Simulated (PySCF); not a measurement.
Orbital gap (eV) of eight silicon and germanium compounds: PBE beside B3LYP, computed with PySCF for isolated molecules in the bases named; differences from unrounded values. The eight are the first of their class met in an unordered collection, after screening for sound electronic states; none was chosen by its value. Each molecule has one DFT geometry for both levels.

```
molecule                                         basis  B3LYP
-------------------------------------------  ---------  -----
CH₃Cl₂NSi₂, SMILES Cl[Si]1(Cl)C=N[SiH2]1     def2-TZVP   5.11
C4H10OSi, SMILES C/C=C/OC[SiH3]              def2-TZVP   6.42
C2H14Si4, SMILES [SiH3]C[SiH2][SiH2]C[SiH3]  def2-TZVP   7.02
Cl2FGeH3Si, SMILES F[Si]([GeH3])(Cl)Cl       def2-TZVP   7.81
Si(H)(Me)(SH)2 (CH6S2Si), SMILES C[SiH](S)S  def2-TZVP   6.93
C3H13NSi2, SMILES [SiH2](C)N[C@@H]([SiH3])C  def2-TZVP   6.69
C2H7ClGe, SMILES [Cl][GeH2][CH2]C            def2-TZVP   7.86
C₃H₁₁ClSi₂, SMILES CC[Si@H](Cl)[SiH2]C       def2-TZVP   6.99
```

Estimate the PBE values and say how PBE differs from B3LYP over the set. (The exact figures need the calculation; the answer reports its results.)


| molecule | PBE | difference |
|---|---|---|
| CH₃Cl₂NSi₂, SMILES Cl[Si]1(Cl)C=N[SiH2]1 | 3.16 | -1.95 |
| C4H10OSi, SMILES C/C=C/OC[SiH3] | 4.79 | -1.63 |
| C2H14Si4, SMILES [SiH3]C[SiH2][SiH2]C[SiH3] | 5.48 | -1.54 |
| Cl2FGeH3Si, SMILES F[Si]([GeH3])(Cl)Cl | 6.14 | -1.67 |
| Si(H)(Me)(SH)2 (CH6S2Si), SMILES C[SiH](S)S | 5.30 | -1.62 |
| C3H13NSi2, SMILES [SiH2](C)N[C@@H]([SiH3])C | 4.95 | -1.73 |
| C2H7ClGe, SMILES [Cl][GeH2][CH2]C | 6.13 | -1.72 |
| C₃H₁₁ClSi₂, SMILES CC[Si@H](Cl)[SiH2]C | 5.35 | -1.63 |
PBE lies below B3LYP in 8 and above it in 0 of the eight; the mean signed difference is -1.69 and the largest -1.95 eV.
